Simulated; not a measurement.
Values are calculated unless marked as measured or tabulated.
Charge is removed step by step from the 7s down level of neutral flerovium, starting from [Rn] 5f14 6d10 7s(up 1, down 1) 7p2. Level of theory: scalar-relativistic Kohn-Sham, PBEsol, spin-polarised, spherical densities, point nucleus; open shells are filled with parallel spins first (spin-orbit coupling, left out, can overturn this in heavy ions) (a radial shooting solver on a logarithmic mesh with Libxc functionals).

removed (e) = 0: E - E(0) (eV) 0.000; eigenvalue (eV) -15.353; E minus straight line (eV) 0.000
removed (e) = 0.25: E - E(0) (eV) 4.074; eigenvalue (eV) -17.274; E minus straight line (eV) -0.756
removed (e) = 0.5: E - E(0) (eV) 8.639; eigenvalue (eV) -19.284; E minus straight line (eV) -1.021
removed (e) = 0.75: E - E(0) (eV) 13.715; eigenvalue (eV) -21.364; E minus straight line (eV) -0.774
removed (e) = 1: E - E(0) (eV) 19.319; eigenvalue (eV) -23.501; E minus straight line (eV) 0.000

Removing the whole electron costs 19.319 eV by Delta-SCF, against 15.353 eV from minus the eigenvalue at the starting occupation. Slater's transition state (half an electron removed) gives 19.284 eV. Integrating minus the eigenvalue over the occupation (Janak's theorem) gives 19.331 eV. In this scalar-relativistic scheme the density is built from large components alone, so the theorem holds only approximately. The mean slope of the eigenvalue, de/dn, is 8.15 eV per electron.

Run times: 5 timed runs behind this needed 0.48 to 0.49 s of wall time each (median 0.48 s), on one thread (processor not recorded).
